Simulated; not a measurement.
Reactions of `O[SiH]([SiH3])[TeH]`.

Isolated molecules relaxed with PBE0-D4/def2-TZVP; ΔE leaves out vibrations. CCSD(T)/CBS adds triple-zeta CCSD(T) − MP2 to the extrapolated MP2 energy (def2 sets, frozen cores). This one scheme is used for every species. DFT in def2-TZVPP. B3LYP here is the variant with VWN-RPA as its local correlation; programs differ in this. def2 core potentials past Kr. For Ga, Mg, Te outer-core shells are correlated without core-valence functions, which leaves a few kJ/mol of doubt a bond. Scalar relativity is left out up to krypton. Each species was taken in one conformer, which may not be the lowest.

| reaction | CCSD(T)/CBS(def2) (kJ/mol) |
| --- | --- |
| `O[SiH]([SiH3])[TeH]` + `[OH][GaH][F]` → `[F][GaH][O][SiH3]` + `O[SiH2][TeH]` | -100 |
| `O[SiH]([SiH3])[TeH]` + `BO` → `BO[SiH](O)[SiH3]` + H₂Te | -27 |
| `O[SiH]([SiH3])[TeH]` + `[CH3][AlH2]` → `[CH3][AlH][TeH]` + `O[SiH2][SiH3]` | ? |
| `O[SiH]([SiH3])[TeH]` + `[NH2][Mg][OH]` → `[NH2][Mg][O][SiH3]` + `O[SiH2][TeH]` | -121 |
| `O[SiH]([SiH3])[TeH]` + `C1=NC1` → `[TeH]C1=NC1` + `O[SiH2][SiH3]` | 87 |

**Question.** Fill in the missing values. (Estimate.)

**Answer.** Computed: `O[SiH]([SiH3])[TeH]` + `[CH3][AlH2]` → `[CH3][AlH][TeH]` + `O[SiH2][SiH3]`: -56.2 kJ/mol.

Largest T1 diagnostic: 0.015, for `[OH][GaH][F]`.

Wall-clock times of runs on species here: PBE0-D4/def2-TZVP vibrational analysis (13 runs), 1.5 s to 2.3 min each. They ran on 2 to 4 threads of various AMD EPYC, Arm Neoverse and Intel Xeon processors (where recorded), plus one NVIDIA H100 GPU for one of the runs. Some shared hosts and GPUs; development build.
